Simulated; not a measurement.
Reaction (formal exchange of groups at a B–Si bond): `B[Si](B)(C)[SiH3]` + `C[SiH3]` → `BC[SiH3]` + `B[SiH](C)[SiH3]`

Calculated with an electronic-structure code (gas phase, PBE0-D4/def2-TZVP geometries, no zero-point term in ΔE). CCSD(T)/CBS adds triple-zeta CCSD(T) − MP2 to the extrapolated MP2 energy (def2 sets, frozen cores). This one scheme is used for every species. Functionals use def2-TZVPP. B3LYP here is the variant with VWN-RPA as its local correlation; programs differ in this. Close contacts that the SMILES don't draw, and that count in the energies: H···B 1.31 Å in `B[Si](B)(C)[SiH3]`.

```
         level  ΔE (kJ/mol)  difference from CCSD(T)/CBS
        B97M-V         26.9                         26.0
      B3LYP-D4        -10.2                        -11.1
    r2SCAN0-D4         18.8                         17.9
           PBE         48.4                         47.5
          BLYP         -8.4                         -9.3
       r2SCANh         25.2                         24.3
         BHLYP        -46.6                        -47.5
   HF/def2-SVP       -135.5                       -136.4
  MP2/def2-SVP         -0.4                         -1.3
CCSD/CBS(def2)        -20.4                        -21.3
   CCSD(T)/CBS          0.9                            0
```

Q: What do rigid-rotor, harmonic-oscillator terms from PBE0-D4/def2-TZVP frequencies (298.15 K, 1 bar) make of the CCSD(T)/CBS value? (Best estimate.)

A: the program gave: ΔZPE = -11.1 kJ/mol, ΔH = -7.8 kJ/mol, ΔS = 40 J/(mol·K), ΔG = -19.8 kJ/mol.

Largest T1 diagnostic among the species: 0.013.

At CCSD(T), def2-SVP lies −15.2 kJ/mol from the extrapolated value and def2-TZVPP −3.5 kJ/mol. From r2SCAN to r2SCAN0 (25 % exact exchange), in def2-TZVPP and without D4, ΔE moves by −12.6 kJ/mol. The D4 term adds +7.6 kJ/mol with B3LYP and +3.8 kJ/mol with PBE0; it sums over pairs of atoms, weighted by their polarisabilities, and B3LYP, whose exchange is more repulsive, gets the larger term.

CCSD(T)/CBS has its own doubt, a few kJ/mol and more with outer-core shells, so smaller differences from it don't rank the levels.

Wall-clock times of runs on species here (8 to 15 atoms): CCSD(T)/def2-SVP single point (4 runs), 0.35 to 3.8 s each; PBE0-D4/def2-TZVPP single point (4 runs), 0.7 to 4.8 s each; B3LYP-D4/def2-TZVPP single point (4 runs), 0.9 to 8 s each; B97M-V/def2-TZVPP single point (4 runs), 2.5 to 11 s each; CCSD(T)/def2-TZVPP single point (4 runs), 3.9 s to 16 min each; PBE0-D4/def2-TZVP vibrational analysis (4 runs), 18 s to 3.2 min each. They ran on 2 to 4 threads of Arm Neoverse V1 or Arm Neoverse V2 (where recorded). Some hosts were shared, so the times are rough. The program was a development build.
